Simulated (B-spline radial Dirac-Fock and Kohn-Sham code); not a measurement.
# X-ray scattering factor of Mo⁹⁺

System: Mo⁹⁺, configuration [Ar] 3d10 4s2 4p3.

Input file task.json (cfg lists n, l and occupation; rrms is the nuclear radius in fm):

```json
{"items": [{
  "Z": 42,
  "q": 9,
  "cfg": [[1, 0, 2], [2, 0, 2], [2, 1, 6], [3, 0, 2], [3, 1, 6], [3, 2, 10], [4, 0, 2], [4, 1, 3]],
  "A": 98,
  "rrms": 4.4091,
  "do": ["scatter"],
  "s": [0.0, 0.07, 0.09, 0.11, 0.14, 0.17, 0.21, 0.26, 0.33, 0.41, 0.51, 0.63, 0.78, 0.97, 1.2, 1.49, 1.85, 2.3, 2.86, 3.55, 4.41, 5.48, 6.81],
  "pz": [0, 0.1, 0.15, 0.21, 0.31, 0.44, 0.64, 0.93, 1.4, 2.0, 2.8, 4.1, 6.0, 8.7, 13.0, 18.0, 27.0, 38.0, 56.0, 81.0, 120.0],
  "hv_scatter": [1000, 10000, 30000, 50000, 100000, 200000, 500000, 1000000]
}]}
```

Run with: `python xray_run.py task.json out`

Calculated with a B-spline atomic structure program, using relativistic Hartree-Fock (Dirac-Fock) wave functions, averaged over the configuration. f₀ is the Fourier transform of the spherical electron density, S the Waller-Hartree incoherent function, and s = sin θ/λ.

```
s (Å⁻¹)      f₀       S
      0  33.000   0.000
   0.07  32.635   0.401
   0.09  32.401   0.652
   0.11  32.116   0.954
   0.14  31.596   1.490
   0.17  30.982   2.102
   0.21  30.040   2.998
   0.26  28.724   4.173
   0.33  26.751   5.798
   0.41  24.500   7.518
   0.51  21.901   9.437
   0.63  19.199  11.477
   0.78  16.343  13.740
   0.97  13.295  16.252
    1.2  10.359  18.839
   1.49   7.877  21.484
   1.85   6.234  23.945
    2.3   5.187  26.089
   2.86   4.217  27.914
   3.55   3.143  29.405
   4.41   2.175  30.517
   5.48   1.540  31.279
   6.81   1.202  31.831
```

f₀ starts at the number of electrons, 33, and has fallen to half at s ≈ 0.77 Å⁻¹. The sum of ⟨r²⟩ over the electrons is 10.26 bohr².
